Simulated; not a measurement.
The rutherfordium ion Rf3+, configuration [Rn] 5f14 7s1.

Calculated with a radial shooting solver on a logarithmic mesh with Libxc functionals: scalar-relativistic Kohn-Sham, LB94 model potential, spin-polarised, spherical densities, finite nucleus; open shells are filled with parallel spins first (spin-orbit coupling, left out, can overturn this in heavy ions); Fermi nuclear charge, rms radius 5.95 fm (estimated from 0.836 A^(1/3) + 0.57 fm).

Energy parts (eV):
kinetic: 1312229.55
electron-nucleus: -2722286.03
Hartree: 379592.55
(The LB94 potential has no energy functional, so no total or exchange-correlation energy is given.)

Orbitals (lengths in bohr, moments of r in powers of bohr; r(90%) holds 90 % of the orbital's charge):
orbital  occ.  eigenvalue (eV)  r(90%)
1s up       1        -158151.3  0.0211
1s down     1        -158151.3  0.0211
2s up       1        -31131.62  0.0740
2s down     1        -31131.60  0.0740
2p up       3        -24539.95  0.0750
2p down     3        -24539.94  0.0750
3s up       1        -8191.353   0.180
3s down     1        -8191.339   0.180
3p up       3        -6411.257   0.194
3p down     3        -6411.245   0.194
3d up       5        -5152.725   0.183
3d down     5        -5152.714   0.183
4s up       1        -2260.732   0.374
4s down     1        -2260.717   0.374
4p up       3        -1684.450   0.414
4p down     3        -1684.439   0.414
4d up       5        -1205.363   0.436
4d down     5        -1205.352   0.436
4f up       7        -733.2335   0.434
4f down     7        -733.2207   0.434
5s up       1        -562.3936   0.738
5s down     1        -562.3677   0.738
5p up       3        -373.5848   0.850
5p down     3        -373.5653   0.850
5d up       5        -206.4405   0.997
5d down     5        -206.4215   0.997
5f up       7         -54.4354    1.45
5f down     7         -54.4718    1.46
6s up       1        -114.8068    1.60
6s down     1        -114.8451    1.61
6p up       3         -69.6146    2.04
6p down     3         -69.9480    2.06
7s up       1         -34.3791    3.68
7s down     0         -35.7105    3.66

The highest occupied level is 7s up at -34.379 eV. The configuration is held as typed, so some empty levels lie below it. For comparison, the ionisation energy in NIST's Atomic Spectra Database is 31.87 eV (theoretical). In exact Kohn-Sham theory the highest level is minus the ionisation energy, but local and semilocal functionals leave it too shallow, through self-interaction and a potential that decays too fast; potentials with the right tail come closer. Spin moment in Bohr magnetons: 1. The spin density at the nucleus is 968.4 e/bohr^3 (1s 4.3, 2s 1.2, 3s 0.3, 4s 0.9, 5s 0.4, 6s 18.7, 7s 942.5). Summed over all electrons, <r^2> = 50.30 bohr^2, which gives a Langevin (diamagnetic) susceptibility term of -39.8 x 10^-6 cm^3/mol. The density falls to 0.001 e/bohr^3 at r = 3.73 bohr.

The run behind this took 0.47 s of wall time on one thread (processor not recorded).
